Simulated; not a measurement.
The gradient vanishes at this geometry of CoCl2.

```xyz
3

Co     0.0005    -0.0006     0.0003
Cl     1.4897     0.3814    -1.4149
Cl    -1.4902    -0.3808     1.4145
```
Charge 0, spin multiplicity 4.

Is this stationary point a minimum or a saddle point for PBE0/def2-TZVP, unrestricted? Give the evidence from the Hessian.

Minimum. Modes (cm⁻¹): 77, 77, 350, 506. No other multiplicity that converged ends lower. At this point <S²> = 3.76.
